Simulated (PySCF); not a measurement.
## Simulated characterisation data

Theoretical values (PySCF 2.14): geometry: GFN2-xTB, shieldings: GIAO PBE0/pcSseg-1. Fast rotation and ring inversion assumed for equivalent nuclei, relativity neglected, single conformer, no solvent.

Scale: TMS for ¹H (σref 31.72) and ¹³C (σref 186.93) (reference shieldings calculated alike). Splittings of carbon signals by F and P are missing where no couplings were computed. Where no couplings were computed, multiplicities follow the n + 1 count of equivalent neighbours, and m marks all less simple cases (inequivalent or close neighbours, rings, F or P nearby). Shifts are as computed. Against solution values, carbons near 30 ppm lie about +3 ppm off and those near 130 ppm about +5 ppm. Of 1211 compounds with measured shifts, 218 miss one by over three times the rms of a fit or turn the order of signals round; such compounds aren't used in these exercises.

Compound 1 (C7H5N3). ¹H NMR (600 MHz, computed): δ 9.37 (s, 1H), 7.50 (m, 1H), 6.77 (m, 1H), 6.22 (m, 1H), 3.56 (s, 1H). ¹³C{¹H} NMR (computed): δ 145.3 (CH), 144.9 (C), 138.3 (CH), 132.4 (C), 131.6 (CH2), 101.2 (CH), 83.0 (C). Structure: SMILES c1nnnc(C#C)c1C=C.

Compound 2 (C5H9O2P). ¹H NMR (600 MHz, computed): δ 5.68 (m, 1H), 5.56 (m, 1H), 4.81 (m, 1H), 3.88 (s, 3H), 2.37 (m, 3H). ¹³C{¹H} NMR (computed): δ 185.6, 150.3, 126.2, 53.8, 24.8. Structure: `C=C(C)PC(=O)OC`.

Cost: of two timed runs behind this (PBE0/pcSseg-1 NMR shielding; inputs of 15 to 17 atoms), the shorter took 34 s of wall time and the longer 36 s, on one thread of Arm Neoverse V1 (where recorded). Some hosts were shared, so the times are rough.
